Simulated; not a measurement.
Ideal-gas functions of CH3Cl2In (`Cl[CH](Cl)[InH2]`) at 800 K and 1 bar, from a frequency run at PBE0-D4/def2-TZVP.

Molar mass 200.76 g/mol, point group C1 (symmetry number 1), electronic degeneracy 1, moments of inertia 161.645, 390.524, 529.562 u Å². Harmonic wavenumbers (cm⁻¹, unscaled): 65, 134, 143, 269, 349, 494, 529, 579, 668, 766, 1086, 1228, 1839, 1864, 3154.

Use S(trans) = R[1.5 ln M + 2.5 ln T − 1.1517]; rotational temperatures θ = 24.2544 K / I; S(rot) = R[ln(√π/σ · √(T³/θAθBθC)) + 1.5]; for each mode x = 1.438777 ν̃/T, S = R[x/(eˣ − 1) − ln(1 − e⁻ˣ)] and H = RT x/(eˣ − 1); 1 cm⁻¹ = 0.0119627 kJ/mol; R = 8.31446 J/(mol·K).

Problem. By hand: the entropy, in J/(mol·K).

Solution. Translation 195.5. Rotation: θ = 0.15, 0.0621, 0.0458 K, giving 132.9. Vibration, mode by mode: 26.17, 20.17, 19.63, 14.43, 12.32, 9.57, 9.04, 8.34, 7.27, 6.28, 3.96, 3.23, 1.36, 1.31, 0.19, in all 143.3. Electronic 0.0. Sum 471.7 J/(mol·K).

Problem. By hand: H − E and G − E in kJ/mol, counted from the electronic energy.

Solution. Zero-point energy ½ × 13167 × 0.0119627 = 78.8; thermal vibration 52.1; translation, rotation and pV give 4 RT = 26.6. H − E = 157.5 kJ/mol, and G − E = 157.5 − 800 × 471.7/1000 = -219.9 kJ/mol.

Vibration gives 30 % of the entropy, 66.0 J/(mol·K) of it from the modes under 150 cm⁻¹: soft modes count most, and the harmonic formula is weakest for them. The sum counts one conformer and one mirror image; others add a mixing term.

Wall-clock times of runs on this molecule (7 atoms): PBE0-D4/def2-TZVP relaxation, 75 s; PBE0-D4/def2-TZVP vibrational analysis, 2.9 min. They ran on 2 threads of Arm Neoverse V1. The hosts were shared, so the times are rough. The program was a development build.
